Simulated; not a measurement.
Results of a calculation; reference values are marked as such.
Ionisation ladder of lanthanum, from La to La21+. Each ion is in the ground configuration listed by NIST, and IE = E(next ion) - E(this ion). Level of theory: Dirac Kohn-Sham, PBE, spin-unpolarised, spherical densities, point nucleus; open shells are shared between the two j in proportion to 2j + 1 (a radial shooting solver on a logarithmic mesh with Libxc functionals).

\begin{tabular}{lrrrrrrr}
species & configuration & IE, Delta-SCF (eV) & -e(HOMO) (eV) & HOMO & IE, NIST (eV) & kind & error (eV) \\ \hline
La & [Xe] 5d1 6s2 & 6.038 & 3.014 & 5d5/2 & 5.577 & exp. & +0.461 \\
La+ & [Xe] 5d2 & 10.814 & 7.091 & 5d5/2 & 11.185 & exp. & -0.371 \\
La2+ & [Xe] 5d1 & 18.938 & 14.592 & 5d5/2 & 19.177 & exp. & -0.239 \\
La3+ & [Xe] & 50.889 & 43.913 & 5p3/2 & 50.0 & semi-emp. & +0.939 \\
La4+ & [Kr] 4d10 5s2 5p5 & 63.430 & 56.126 & 5p3/2 & 62 & semi-emp. & +1.830 \\
La5+ & [Kr] 4d10 5s2 5p4 & 76.454 & 68.851 & 5p3/2 & 74 & theory & +2.454 \\
La6+ & [Kr] 4d10 5s2 5p3 & 89.906 & 82.027 & 5p3/2 & 88 & theory & +1.906 \\
La7+ & [Kr] 4d10 5s2 5p2 & 103.73 & 95.602 & 5p3/2 & 105 & theory & -1.3 \\
La8+ & [Kr] 4d10 5s2 5p1 & 117.90 & 109.53 & 5p3/2 & 119 & theory & -1.1 \\
La9+ & [Kr] 4d10 5s2 & 153.60 & 145.63 & 5s1/2 & 151 & semi-emp. & +2.2 \\
La10+ & [Kr] 4d10 5s1 & 169.80 & 161.64 & 5s1/2 & 168.8 & semi-emp. & +1.0 \\
La11+ & [Kr] 4d10 & 277.55 & 261.94 & 4d5/2 & 275 & theory & +2.5 \\
La12+ & [Kr] 4d9 & 306.75 & 290.72 & 4d5/2 & 303 & theory & +3.7 \\
La13+ & [Kr] 4d8 & 336.68 & 320.24 & 4d5/2 & 332 & theory & +4.7 \\
La14+ & [Kr] 4d7 & 367.32 & 350.48 & 4d5/2 & 364 & theory & +3.3 \\
La15+ & [Kr] 4d6 & 398.66 & 381.42 & 4d5/2 & 393 & theory & +5.7 \\
La16+ & [Kr] 4d5 & 430.67 & 413.05 & 4d5/2 & 431 & theory & -0.3 \\
La17+ & [Kr] 4d4 & 463.34 & 445.34 & 4d5/2 & 464 & theory & -0.7 \\
La18+ & [Kr] 4d3 & 496.65 & 478.28 & 4d5/2 & 498 & theory & -1.3 \\
La19+ & [Kr] 4d2 & 530.59 & 511.85 & 4d5/2 & 533 & theory & -2.4 \\
La20+ & [Kr] 4d1 & 565.12 & 546.03 & 4d5/2 & 566 & theory & -0.9 \\
La21+ & [Kr] & 705.64 & 680.25 & 4p3/2 & 696 & theory & +9.6 \\
\end{tabular}

Reference values: NIST Atomic Spectra Database (exp. = measured, semi-emp. = semi-empirical, theory = theoretical value adopted there). Errors are taken from the NIST values before rounding. The ionisation energy per charge of the ion left behind rises most, in proportion, at La3+ ([Xe]), from 6.313 to 12.722 eV. Against the entries that are not theoretical the mean signed error is +1.5 % and the largest +8.3 %. Spin polarisation and multiplet splitting are left out, so open shells lie too high by an amount that depends on their filling. Sharing an open shell by 2j + 1 raises it above the true ground level by a part of the spin-orbit splitting, which enters the differences from NIST.

Beside tabulated values, note that spin-unpolarised runs miss the spin-polarisation part of the exchange energy of open shells.

Cost: 23 timed runs behind this took 0.09 to 0.15 s of wall time each (median 0.11 s), on one thread (processor not recorded).
